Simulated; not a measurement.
Ra3+, configuration [Hg] 6p5 (the NIST ground configuration).

Method: Dirac Kohn-Sham, PBE, spin-unpolarised, spherical densities, point nucleus; open shells fill j = l - 1/2 first; computed with a radial shooting solver on a logarithmic mesh with Libxc functionals.

Energy parts (eV):
| part | energy |
|---|---|
| total | -681605.01 |
| kinetic | 817684.83 |
| electron-nucleus | -1742383.47 |
| Hartree | 255094.09 |
| exchange-correlation | -12000.47 |

Orbitals (lengths in bohr, moments of r in powers of bohr):
1s1/2: occ. 2; eigenvalue (eV) -104047.7; <1/r> 113.8
2s1/2: occ. 2; eigenvalue (eV) -19120.79; <1/r> 28.49
2p1/2: occ. 2; eigenvalue (eV) -18407.03; <1/r> 28.40
2p3/2: occ. 4; eigenvalue (eV) -15330.34; <1/r> 21.65
3s1/2: occ. 2; eigenvalue (eV) -4760.118; <1/r> 10.40
3p1/2: occ. 2; eigenvalue (eV) -4437.174; <1/r> 10.30
3p3/2: occ. 4; eigenvalue (eV) -3736.782; <1/r> 8.523
3d3/2: occ. 4; eigenvalue (eV) -3218.916; <1/r> 8.426
3d5/2: occ. 6; eigenvalue (eV) -3073.761; <1/r> 8.052
4s1/2: occ. 2; eigenvalue (eV) -1185.919; <1/r> 4.445
4p1/2: occ. 2; eigenvalue (eV) -1042.665; <1/r> 4.331
4p3/2: occ. 4; eigenvalue (eV) -864.3615; <1/r> 3.719
4d3/2: occ. 4; eigenvalue (eV) -634.3229; <1/r> 3.533
4d5/2: occ. 6; eigenvalue (eV) -601.2206; <1/r> 3.402
4f5/2: occ. 6; eigenvalue (eV) -300.1410; <1/r> 3.112
4f7/2: occ. 8; eigenvalue (eV) -291.9103; <1/r> 3.063
5s1/2: occ. 2; eigenvalue (eV) -265.5493; <1/r> 1.928
5p1/2: occ. 2; eigenvalue (eV) -212.3487; <1/r> 1.813
5p3/2: occ. 4; eigenvalue (eV) -173.2226; <1/r> 1.590
5d3/2: occ. 4; eigenvalue (eV) -96.1830; <1/r> 1.354
5d5/2: occ. 6; eigenvalue (eV) -90.6143; <1/r> 1.306
6s1/2: occ. 2; eigenvalue (eV) -57.9378; <1/r> 0.7981
6p1/2: occ. 2; eigenvalue (eV) -43.4082; <1/r> 0.7032
6p3/2: occ. 3; eigenvalue (eV) -37.1866; <1/r> 0.6216

The highest occupied level is 6p3/2 at -37.187 eV. Summed over all electrons, <r^2> = 50.91 bohr^2, which gives a Langevin (diamagnetic) susceptibility term of -40.3 x 10^-6 cm^3/mol. The density falls to 0.001 e/bohr^3 at r = 3.73 bohr. For comparison, the ionisation energy in NIST's Atomic Spectra Database is 41 eV (theoretical). In exact Kohn-Sham theory the highest level is minus the ionisation energy, but local and semilocal functionals leave it too shallow, through self-interaction and a potential that decays too fast; potentials with the right tail come closer.

Beside tabulated values, note that spin-unpolarised runs miss the spin-polarisation part of the exchange energy of open shells.

Run time: the calculation behind this took 0.25 s of wall time on one thread (processor not recorded).
